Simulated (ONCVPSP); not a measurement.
## Au: ONCV pseudisation with PBE, scalar-relativistic reference atom.

The input file (ONCVPSP 4.0.1):

```
# ATOM AND REFERENCE CONFIGURATION
# atsym  z   nc   nv     iexc    psfile
  Au 79.00   10    5        4      upf
#
#   n    l    f
    1    0    2.00
    2    0    2.00
    2    1    6.00
    3    0    2.00
    3    1    6.00
    3    2   10.00
    4    0    2.00
    4    1    6.00
    4    2   10.00
    4    3   14.00
    5    0    2.00
    5    1    6.00
    5    2   10.00
    6    0    0.50
    6    1    0.50
#
# PSEUDOPOTENTIAL AND OPTIMIZATION
# lmax
    2
#
#   l,   rc,      ep,       ncon, nbas, qcut
    0    1.50    0.00    3    8    6.50
    1    1.70    0.00    4    7    8.30
    2    1.60    0.00    3    8    5.00
#
# LOCAL POTENTIAL
# lloc, lpopt,  rc(5),   dvloc0
    4    5    1.30    0.00
#
# VANDERBILT-KLEINMAN-BYLANDER PROJECTORs
# l, nproj, debl
    0    2    3.50
    1    2    2.90
    2    2    2.70
#
# MODEL CORE CHARGE
# icmod, fcfact, rcfact
    2    0.70    1.15
#
# LOG DERIVATIVE ANALYSIS
# epsh1, epsh2, depsh
   -6.00    5.00    0.04
#
# OUTPUT GRID
# rlmax, drl
    6.00    0.01
#
# TEST CONFIGURATIONS
# ncnf
    4
# nvcnf
#   n    l    f
    5
    5    0    2.00
    5    1    6.00
    5    2   10.00
    6    0    1.00
    6    1    0.00
#
    5
    5    0    2.00
    5    1    6.00
    5    2   10.00
    6    0    0.00
    6    1    0.00
#
    5
    5    0    2.00
    5    1    6.00
    5    2    9.00
    6    0    0.00
    6    1    0.00
#
    5
    5    0    2.00
    5    1    6.00
    5    2    9.00
    6    0    1.00
    6    1    1.00
#
```

Command:

```bash
oncvpsp.x < Au.dat > Au.out
```

Resulting log (shortened: citation, most of the input echo, consistency checks and plot data are left out):

```
ONCVPSP  (Optimized Norm-Conservinng Vanderbilt PSeudopotential)
scalar-relativistic version 4.0.1

#   n    l    f        energy (Ha)
    1    0    2.00    -2.9689689E+03
    2    0    2.00    -5.2386446E+02
    2    1    6.00    -4.5280984E+02
    3    0    2.00    -1.2367732E+02
    3    1    6.00    -1.0307218E+02
    3    2   10.00    -8.1085620E+01
    4    0    2.00    -2.6877573E+01
    4    1    6.00    -2.0122665E+01
    4    2   10.00    -1.2019044E+01
    4    3   14.00    -3.0237267E+00
    5    0    2.00    -4.0256719E+00
    5    1    6.00    -2.2407093E+00
    5    2   10.00    -2.9485911E-01
    6    0    0.50    -2.4356048E-01
    6    1    0.50    -5.0352907E-02

Reference configufation results
  iterations    29
  all-electron total energy (Ha)   -1.90117767D+04

Begin loop to  construct optimized pseudo wave functions
and semi-local pseudopoentials for all angular momenta

Calculating optimized projector #   1

 for l=   0

    Fraction of norm inside rc  0.955967
    Optimizing pswf for qcut=   6.50 a_B^-1,  ecut=  21.12 Ha
    Residual kinetic energy error=  1.20D-04 Ha

    Energy error per electron        Cutoff
         Ha          eV             Ha
         0.01000     0.27211       10.73
         0.00100     0.02721       16.95
         0.00010     0.00272       23.64
         0.00001     0.00027      113.44

Calculating optimized projector #   2

 for l=   0

    Fraction of norm inside rc  0.062324
    Optimizing pswf for qcut=   6.50 a_B^-1,  ecut=  21.12 Ha
    Residual kinetic energy error=  1.43D-04 Ha

    Energy error per electron        Cutoff
         Ha          eV             Ha
         0.01000     0.27211        6.34
         0.00100     0.02721       16.85
         0.00010     0.00272       23.12
         0.00001     0.00027       97.47

Calculating optimized projector #   1

 for l=   1

    Fraction of norm inside rc  0.940329
    Optimizing pswf for qcut=   8.29 a_B^-1,  ecut=  34.37 Ha
    Residual kinetic energy error=  3.75D-07 Ha

    Energy error per electron        Cutoff
         Ha          eV             Ha
         0.01000     0.27211       11.96
         0.00100     0.02721       14.81
         0.00010     0.00272       22.47
         0.00001     0.00027       28.57

Calculating optimized projector #   2

 for l=   1

    Fraction of norm inside rc  0.019100
    Optimizing pswf for qcut=   8.29 a_B^-1,  ecut=  34.37 Ha
    Residual kinetic energy error=  3.48D-07 Ha

    Energy error per electron        Cutoff
         Ha          eV             Ha
         0.01000     0.27211        7.57
         0.00100     0.02721       11.12
         0.00010     0.00272       14.85
         0.00001     0.00027       27.07

   Wellstate for l =  2  n =  7
     eigenvalue =   2.4051
     asymptotic potential =   2.9051
     half-point radius =  3.5709

Calculating optimized projector #   1

 for l=   2

    Fraction of norm inside rc  0.585238
    Optimizing pswf for qcut=   4.99 a_B^-1,  ecut=  12.44 Ha
    Residual kinetic energy error=  2.02D-02 Ha

    Energy error per electron        Cutoff
         Ha          eV             Ha
         0.01000     0.27211       14.45
         0.00100     0.02721       87.30
         0.00010     0.00272      133.82

Calculating optimized projector #   2

 for l=   2

    Fraction of norm inside rc  0.082777
    Optimizing pswf for qcut=   4.99 a_B^-1,  ecut=  12.44 Ha
    Residual kinetic energy error=  2.60D-02 Ha

    Energy error per electron        Cutoff
         Ha          eV             Ha
         0.01000     0.27211       14.23
         0.00100     0.02721       26.35
         0.00010     0.00272       64.88
         0.00001     0.00027      135.96

Construct Vanderbilt / Kleinmman-Bylander projectors

B matrix Hermiticity error, ll=   0
   1   2    6.6801E-04

  Orthonormal projector coefficients  1.0124E+01  1.9943E+00

B matrix Hermiticity error, ll=   1
   1   2    1.7464E-04

  Orthonormal projector coefficients  6.9551E+00  1.1913E+00

B matrix Hermiticity error, ll=   2
   1   2   -3.4037E-04

  Orthonormal projector coefficients -7.0086E+00  5.6986E+00

Model core correction analysis
  based on d2Exc/dn_idn_j

d2excae - all-electron derivatives

   -2.999744D-02   -2.560849D-02   -1.253867D-02   -1.567333D-03
   -5.234928D-04
   -2.560855D-02   -2.489130D-02   -1.547649D-02   -2.273654D-03
   -5.606955D-04
   -1.253874D-02   -1.547653D-02   -1.711203D-02   -1.025718D-02
   -3.730547D-03
   -1.567275D-03   -2.273392D-03   -1.025642D-02   -2.521936D-02
   -1.731751D-02
   -5.234961D-04   -5.606512D-04   -3.729814D-03   -1.731439D-02
   -2.811015D-02

d2excps - pseudofunction derivatives with no core correction

   -5.452878D-02   -3.517806D-02   -1.351093D-02   -3.736740D-03
   -8.518835D-04
   -3.517924D-02   -3.132469D-02   -1.678474D-02   -3.038560D-03
   -7.789660D-04
   -1.351098D-02   -1.678488D-02   -1.819102D-02   -1.032727D-02
   -3.761788D-03
   -3.738686D-03   -3.038344D-03   -1.032650D-02   -2.542695D-02
   -1.735254D-02
   -8.519541D-04   -7.789355D-04   -3.761054D-03   -1.734940D-02
   -2.812679D-02

rms 2nd derivative error    5.809608E-03

amplitude prefactor, scale prefactor
   17.5911    1.1001

d2excps - pseudofunction derivatives with core correction

   -2.473634D-02   -2.245935D-02   -1.147443D-02   -1.346772D-03
   -4.451178D-04
   -2.245930D-02   -2.381744D-02   -1.558171D-02   -2.125259D-03
   -5.374320D-04
   -1.147444D-02   -1.558172D-02   -1.825584D-02   -1.017712D-02
   -3.712540D-03
   -1.346704D-03   -2.124995D-03   -1.017635D-02   -2.522860D-02
   -1.732330D-02
   -4.451166D-04   -5.373873D-04   -3.711806D-03   -1.732017D-02
   -2.811931D-02

rms 2nd derivative error    1.448190E-03

Pseudoatom total energy -137.369079

Diagnostic tests using Vanderbilt-Kleinman-Bylander pseudopotentials
  1 or more projectors used as specified by nproj input data

   l    rcore       rmatch      e in        delta e   norm test  slope test

   0   1.5016372   1.5472302  -4.0256719   0.0000689   1.0003363   1.0003311
   0   1.5016372   1.5472302  -0.2435605   0.0000161   1.0000967   1.0000330

   1   1.7026392   1.7543350  -2.2407093   0.0000023   1.0002154   1.0002149
   1   1.7026392   1.7543350  -0.0503529   0.0000023   1.0000562   1.0000464

   2   1.6037727   1.6524667  -0.2948591  -0.0002772   1.0000221   0.9993520
   2   1.6037727   1.6524667   2.4051409   0.0002856   1.0002958   1.0002958

 Testing for bound ghosts
   n   l    E NL Schr. Eq   E Basis Diag.   E Cutoff

   1   0       -4.025603       -4.025660    117.43
   2   0       -0.243544       -0.179644    117.43

   2   1       -2.240707       -2.240706     77.43
   3   1       -0.050351        0.074359     77.43

   3   2       -0.295136       -0.291080    133.86

 Testing for highly-localized positive-energy ghosts
       l    <radius>/rc     E Basis Diag.   E Cutoff

       0        0.839839        6.927393    117.43  WARNING - GHOST(+)

Test configuration 0

   n   l     f        eae           eps        diff
   1   0  2.0000-2968.96885409
   2   0  2.0000 -523.86445984
   2   1  6.0000 -452.80984024
   3   0  2.0000 -123.67731741
   3   1  6.0000 -103.07218478
   3   2 10.0000  -81.08561964
   4   0  2.0000  -26.87757288
   4   1  6.0000  -20.12266466
   4   2 10.0000  -12.01904396
   4   3 14.0000   -3.02372674
   5   0  2.0000   -4.02567190   -4.02560300    6.89D-05
   5   1  6.0000   -2.24070926   -2.24070694    2.32D-06
   5   2 10.0000   -0.29485911   -0.29513635   -2.77D-04
   6   0  0.5000   -0.24356048   -0.24354434    1.61D-05
   6   1  0.5000   -0.05035291   -0.05035064    2.27D-06

    Total energies and differences
      AE_ref= -1.90117767D+04  AE_tst= -1.90117767D+04  dif=  0.00D+00
      PS_ref= -1.37369079D+02  PS_tst= -1.37369079D+02  dif= -5.68D-14
      PSP excitation error=  5.68D-14

Test configuration 1

   n   l     f        eae           eps        diff
   1   0  2.0000-2968.92589778
   2   0  2.0000 -523.82239757
   2   1  6.0000 -452.76777819
   3   0  2.0000 -123.63495332
   3   1  6.0000 -103.02982059
   3   2 10.0000  -81.04334170
   4   0  2.0000  -26.83501075
   4   1  6.0000  -20.08010982
   4   2 10.0000  -11.97652401
   4   3 14.0000   -2.98117312
   5   0  2.0000   -3.98249004   -3.98124149    1.25D-03
   5   1  6.0000   -2.19696170   -2.19661727    3.44D-04
   5   2 10.0000   -0.25273410   -0.25301728   -2.83D-04
   6   0  1.0000   -0.21176012   -0.21169880    6.13D-05

    Total energies and differences
      AE_ref= -1.90117767D+04  AE_tst= -1.90118705D+04  dif= -9.38D-02
      PS_ref= -1.37369079D+02  PS_tst= -1.37462908D+02  dif= -9.38D-02
      PSP excitation error=  1.47D-05

Test configuration 2

   n   l     f        eae           eps        diff
   1   0  2.0000-2969.23845579
   2   0  2.0000 -524.13205489
   2   1  6.0000 -453.07748944
   3   0  2.0000 -123.94533868
   3   1  6.0000 -103.34021348
   3   2 10.0000  -81.35347159
   4   0  2.0000  -27.14592613
   4   1  6.0000  -20.39101133
   4   2 10.0000  -12.28732625
   4   3 14.0000   -3.29206627
   5   0  2.0000   -4.29519845   -4.29718881   -1.99D-03
   5   1  6.0000   -2.51159431   -2.51227969   -6.85D-04
   5   2 10.0000   -0.56330305   -0.56363024   -3.27D-04

    Total energies and differences
      AE_ref= -1.90117767D+04  AE_tst= -1.90115247D+04  dif=  2.52D-01
      PS_ref= -1.37369079D+02  PS_tst= -1.37117015D+02  dif=  2.52D-01
      PSP excitation error= -1.10D-04

Test configuration 3

psatom: WARNING lschvkbb convergence error n,l,iter=   3   1   4
ea(ii),et,emin,emax -5.473396E-02 -6.020735E-02 -6.020735E-02 -6.020735E-02
run_config: WARNING for fully non-local PS atom, stg. 1
 WARNING no output for configuration 4

Test configuration 4

   n   l     f        eae           eps        diff
   1   0  2.0000-2969.11377668
   2   0  2.0000 -524.01325365
   2   1  6.0000 -452.95851115
   3   0  2.0000 -123.82514861
   3   1  6.0000 -103.21999912
   3   2 10.0000  -81.23380354
   4   0  2.0000  -27.02475652
   4   1  6.0000  -20.26985767
   4   2 10.0000  -12.16635749
   4   3 14.0000   -3.17080798
   5   0  2.0000   -4.16856026   -4.16489878    3.66D-03
   5   1  6.0000   -2.37722152   -2.37611127    1.11D-03
   5   2  9.0000   -0.40393353   -0.40417736   -2.44D-04
   6   0  1.0000   -0.29933211   -0.29925421    7.79D-05
   6   1  1.0000   -0.07682554   -0.07685287   -2.73D-05

    Total energies and differences
      AE_ref= -1.90117767D+04  AE_tst= -1.90115950D+04  dif=  1.82D-01
      PS_ref= -1.37369079D+02  PS_tst= -1.37187187D+02  dif=  1.82D-01
      PSP excitation error= -1.96D-04
```

The run took about 5.4 s on one core of a shared server CPU.
